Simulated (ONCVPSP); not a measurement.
PBE ONCV dataset for lead, scalar-relativistic all-electron reference.

The input file (ONCVPSP 4.0.1):

```
# ATOM AND REFERENCE CONFIGURATION
# atsym  z   nc   nv     iexc    psfile
  Pb 82.00   10    5        4      upf
#
#   n    l    f
    1    0    2.00
    2    0    2.00
    2    1    6.00
    3    0    2.00
    3    1    6.00
    3    2   10.00
    4    0    2.00
    4    1    6.00
    4    2   10.00
    4    3   14.00
    5    0    2.00
    5    1    6.00
    5    2   10.00
    6    0    2.00
    6    1    2.00
#
# PSEUDOPOTENTIAL AND OPTIMIZATION
# lmax
    2
#
#   l,   rc,      ep,       ncon, nbas, qcut
    0    1.55    0.00    4    8    8.40
    1    1.35    0.00    4    8    9.10
    2    1.95    0.00    4    9    9.60
#
# LOCAL POTENTIAL
# lloc, lpopt,  rc(5),   dvloc0
    4    5    1.15    4.00
#
# VANDERBILT-KLEINMAN-BYLANDER PROJECTORs
# l, nproj, debl
    0    2    2.30
    1    2    2.90
    2    3    2.80
#
# MODEL CORE CHARGE
# icmod, fcfact, rcfact
    0    0.00    0.00
#
# LOG DERIVATIVE ANALYSIS
# epsh1, epsh2, depsh
   -7.00    5.00    0.04
#
# OUTPUT GRID
# rlmax, drl
    6.00    0.01
#
# TEST CONFIGURATIONS
# ncnf
    4
# nvcnf
#   n    l    f
    5
    5    0    2.00
    5    1    6.00
    5    2   10.00
    6    0    2.00
    6    1    1.00
#
    5
    5    0    2.00
    5    1    6.00
    5    2   10.00
    6    0    2.00
    6    1    0.00
#
    5
    5    0    2.00
    5    1    6.00
    5    2   10.00
    6    0    1.00
    6    1    0.00
#
    5
    5    0    2.00
    5    1    6.00
    5    2    9.00
    6    0    2.00
    6    1    3.00
#
```

Command:

```bash
oncvpsp.x < Pb.dat > Pb.out
```

Resulting log (shortened: citation, most of the input echo, consistency checks and plot data are left out):

```
ONCVPSP  (Optimized Norm-Conservinng Vanderbilt PSeudopotential)
scalar-relativistic version 4.0.1

#   n    l    f        energy (Ha)
    1    0    2.00    -3.2390345E+03
    2    0    2.00    -5.7932867E+02
    2    1    6.00    -4.9682245E+02
    3    0    2.00    -1.3906926E+02
    3    1    6.00    -1.1541788E+02
    3    2   10.00    -9.1324673E+01
    4    0    2.00    -3.1486560E+01
    4    1    6.00    -2.3737587E+01
    4    2   10.00    -1.4776623E+01
    4    3   14.00    -4.8836788E+00
    5    0    2.00    -5.2978488E+00
    5    1    6.00    -3.1543832E+00
    5    2   10.00    -7.7824862E-01
    6    0    2.00    -4.4247095E-01
    6    1    2.00    -1.2853929E-01

Reference configufation results
  iterations    22
  all-electron total energy (Ha)   -2.08819075D+04

Begin loop to  construct optimized pseudo wave functions
and semi-local pseudopoentials for all angular momenta

Calculating optimized projector #   1

 for l=   0

    Fraction of norm inside rc  0.983982
    Optimizing pswf for qcut=   8.41 a_B^-1,  ecut=  35.35 Ha
    Residual kinetic energy error=  1.74D-06 Ha

    Energy error per electron        Cutoff
         Ha          eV             Ha
         0.01000     0.27211       18.50
         0.00100     0.02721       24.71
         0.00010     0.00272       29.19
         0.00001     0.00027       32.66

Calculating optimized projector #   2

 for l=   0

    Fraction of norm inside rc  0.146783
    Optimizing pswf for qcut=   8.41 a_B^-1,  ecut=  35.35 Ha
    Residual kinetic energy error=  8.56D-06 Ha

    Energy error per electron        Cutoff
         Ha          eV             Ha
         0.01000     0.27211       18.01
         0.00100     0.02721       25.40
         0.00010     0.00272       30.59
         0.00001     0.00027       35.24

Calculating optimized projector #   1

 for l=   1

    Fraction of norm inside rc  0.875178
    Optimizing pswf for qcut=   9.09 a_B^-1,  ecut=  41.33 Ha
    Residual kinetic energy error=  3.92D-05 Ha

    Energy error per electron        Cutoff
         Ha          eV             Ha
         0.01000     0.27211       22.56
         0.00100     0.02721       32.47
         0.00010     0.00272       38.61
         0.00001     0.00027       96.31

Calculating optimized projector #   2

 for l=   1

    Fraction of norm inside rc  0.029581
    Optimizing pswf for qcut=   9.09 a_B^-1,  ecut=  41.33 Ha
    Residual kinetic energy error=  1.32D-05 Ha

    Energy error per electron        Cutoff
         Ha          eV             Ha
         0.01000     0.27211       10.83
         0.00100     0.02721       26.31
         0.00010     0.00272       35.47
         0.00001     0.00027       43.17

   Wellstate for l =  2  n =  7
     eigenvalue =   2.0218
     asymptotic potential =   2.5218
     half-point radius =  3.6978

   Wellstate for l =  2  n =  8
     eigenvalue =   4.8218
     asymptotic potential =   5.3218
     half-point radius =  3.3518

Calculating optimized projector #   1

 for l=   2

    Fraction of norm inside rc  0.892279
    Optimizing pswf for qcut=   9.60 a_B^-1,  ecut=  46.05 Ha
    Residual kinetic energy error=  2.56D-09 Ha

    Energy error per electron        Cutoff
         Ha          eV             Ha
         0.01000     0.27211       20.55
         0.00100     0.02721       26.08
         0.00010     0.00272       31.01
         0.00001     0.00027       35.13

Calculating optimized projector #   2

 for l=   2

    Fraction of norm inside rc  0.146226
    Optimizing pswf for qcut=   9.60 a_B^-1,  ecut=  46.05 Ha
    Residual kinetic energy error=  1.56D-09 Ha

    Energy error per electron        Cutoff
         Ha          eV             Ha
         0.01000     0.27211       19.08
         0.00100     0.02721       24.96
         0.00010     0.00272       30.22
         0.00001     0.00027       34.60

Calculating optimized projector #   3

 for l=   2

    Fraction of norm inside rc  0.147590
    Optimizing pswf for qcut=   9.60 a_B^-1,  ecut=  46.05 Ha
    Residual kinetic energy error=  1.92D-08 Ha

    Energy error per electron        Cutoff
         Ha          eV             Ha
         0.01000     0.27211       21.75
         0.00100     0.02721       27.07
         0.00010     0.00272       32.02
         0.00001     0.00027       36.85

Construct Vanderbilt / Kleinmman-Bylander projectors

B matrix Hermiticity error, ll=   0
   1   2    1.1886E-03

  Orthonormal projector coefficients  1.1541E+01  1.4565E+00

B matrix Hermiticity error, ll=   1
   1   2    4.3178E-04

  Orthonormal projector coefficients  9.1504E+00  1.0746E+00

B matrix Hermiticity error, ll=   2
   1   2   -4.0100E-04
   1   3    6.9630E-04
   2   3    2.7037E-04

  Orthonormal projector coefficients  4.4425E+00  7.4853E-01  1.6136E-01

Pseudoatom total energy -194.196692

Diagnostic tests using Vanderbilt-Kleinman-Bylander pseudopotentials
  1 or more projectors used as specified by nproj input data

   l    rcore       rmatch      e in        delta e   norm test  slope test

   0   1.5543687   1.6015627  -5.2978488   0.0000115   1.0003254   1.0002904
   0   1.5543687   1.6015627  -0.4424710   0.0000061   1.0000628   1.0000437

   1   1.3545669   1.3956945  -3.1543832   0.0000041   1.0002435   1.0002623
   1   1.3545669   1.3956945  -0.1285393   0.0000112   1.0001280   1.0000974

   2   1.9510900   2.0103293  -0.7782486   0.0000092   1.0001574   1.0001761
   2   1.9510900   2.0103293   2.0217514   0.0000649   1.0002546   1.0002546
   2   1.9510900   2.0103293   4.8217514   0.0001111   1.0004411   1.0004411

 Testing for bound ghosts
   n   l    E NL Schr. Eq   E Basis Diag.   E Cutoff

   1   0       -5.297837       -5.297837    110.02
   2   0       -0.442465       -0.423006    110.02

   2   1       -3.154379       -3.154373    165.67
   3   1       -0.128528        0.051475    165.67

   3   2       -0.778239       -0.778216    145.96

 Testing for highly-localized positive-energy ghosts
       l    <radius>/rc     E Basis Diag.   E Cutoff

       0        0.895544        9.334969    110.02  WARNING - GHOST(+)

Test configuration 0

   n   l     f        eae           eps        diff
   1   0  2.0000-3239.03445423
   2   0  2.0000 -579.32866961
   2   1  6.0000 -496.82245232
   3   0  2.0000 -139.06925552
   3   1  6.0000 -115.41787571
   3   2 10.0000  -91.32467310
   4   0  2.0000  -31.48655995
   4   1  6.0000  -23.73758743
   4   2 10.0000  -14.77662339
   4   3 14.0000   -4.88367876
   5   0  2.0000   -5.29784881   -5.29783729    1.15D-05
   5   1  6.0000   -3.15438321   -3.15437911    4.11D-06
   5   2 10.0000   -0.77824862   -0.77823943    9.19D-06
   6   0  2.0000   -0.44247095   -0.44246486    6.09D-06
   6   1  2.0000   -0.12853929   -0.12852811    1.12D-05

    Total energies and differences
      AE_ref= -2.08819075D+04  AE_tst= -2.08819075D+04  dif=  0.00D+00
      PS_ref= -1.94196692D+02  PS_tst= -1.94196692D+02  dif=  6.25D-13
      PSP excitation error= -6.25D-13

Test configuration 1

   n   l     f        eae           eps        diff
   1   0  2.0000-3239.31894274
   2   0  2.0000 -579.61223514
   2   1  6.0000 -497.10609266
   3   0  2.0000 -139.35262244
   3   1  6.0000 -115.70125137
   3   2 10.0000  -91.60800694
   4   0  2.0000  -31.76984434
   4   1  6.0000  -24.02086295
   4   2 10.0000  -15.05986909
   4   3 14.0000   -5.16689211
   5   0  2.0000   -5.58083460   -5.58098025   -1.46D-04
   5   1  6.0000   -3.43752466   -3.43753987   -1.52D-05
   5   2 10.0000   -1.06031038   -1.06028516    2.52D-05
   6   0  2.0000   -0.70661687   -0.70661666    2.10D-07
   6   1  1.0000   -0.36222222   -0.36220192    2.03D-05

    Total energies and differences
      AE_ref= -2.08819075D+04  AE_tst= -2.08816658D+04  dif=  2.42D-01
      PS_ref= -1.94196692D+02  PS_tst= -1.93954943D+02  dif=  2.42D-01
      PSP excitation error= -9.44D-05

Test configuration 2

   n   l     f        eae           eps        diff
   1   0  2.0000-3239.65592507
   2   0  2.0000 -579.94728826
   2   1  6.0000 -497.44129063
   3   0  2.0000 -139.68721944
   3   1  6.0000 -116.03586365
   3   2 10.0000  -91.94254402
   4   0  2.0000  -32.10419988
   4   1  6.0000  -24.35518634
   4   2 10.0000  -15.39411758
   4   3 14.0000   -5.50105429
   5   0  2.0000   -5.91422626   -5.91479949   -5.73D-04
   5   1  6.0000   -3.77095058   -3.77104835   -9.78D-05
   5   2 10.0000   -1.39084196   -1.39078570    5.63D-05
   6   0  2.0000   -1.00851265   -1.00854108   -2.84D-05

    Total energies and differences
      AE_ref= -2.08819075D+04  AE_tst= -2.08811717D+04  dif=  7.36D-01
      PS_ref= -1.94196692D+02  PS_tst= -1.93460640D+02  dif=  7.36D-01
      PSP excitation error= -3.08D-04

Test configuration 3

   n   l     f        eae           eps        diff
   1   0  2.0000-3240.10002336
   2   0  2.0000 -580.38714100
   2   1  6.0000 -497.88124369
   3   0  2.0000 -140.12685362
   3   1  6.0000 -116.47550149
   3   2 10.0000  -92.38198669
   4   0  2.0000  -32.54357021
   4   1  6.0000  -24.79442974
   4   2 10.0000  -15.83313271
   4   3 14.0000   -5.93987984
   5   0  2.0000   -6.35113799   -6.35364375   -2.51D-03
   5   1  6.0000   -4.20697571   -4.20770662   -7.31D-04
   5   2 10.0000   -1.81672019   -1.81656712    1.53D-04
   6   0  1.0000   -1.37769866   -1.37794148   -2.43D-04

    Total energies and differences
      AE_ref= -2.08819075D+04  AE_tst= -2.08799807D+04  dif=  1.93D+00
      PS_ref= -1.94196692D+02  PS_tst= -1.92269010D+02  dif=  1.93D+00
      PSP excitation error= -8.79D-04

Test configuration 4

   n   l     f        eae           eps        diff
   1   0  2.0000-3239.25280402
   2   0  2.0000 -579.55348646
   2   1  6.0000 -497.04708974
   3   0  2.0000 -139.29084706
   3   1  6.0000 -115.63940483
   3   2 10.0000  -91.54709655
   4   0  2.0000  -31.70515258
   4   1  6.0000  -23.95592248
   4   2 10.0000  -14.99488282
   4   3 14.0000   -5.10118868
   5   0  2.0000   -5.50223564   -5.50171433    5.21D-04
   5   1  6.0000   -3.34741258   -3.34741258    0.00D+00
   5   2  9.0000   -0.93762502   -0.93796394   -3.39D-04
   6   0  2.0000   -0.51636942   -0.51622663    1.43D-04
   6   1  3.0000   -0.16693871   -0.16692218    1.65D-05

    Total energies and differences
      AE_ref= -2.08819075D+04  AE_tst= -2.08811973D+04  dif=  7.10D-01
      PS_ref= -1.94196692D+02  PS_tst= -1.93486183D+02  dif=  7.11D-01
      PSP excitation error= -3.35D-04
```

The run took about 4.3 s on one core of a shared server CPU.
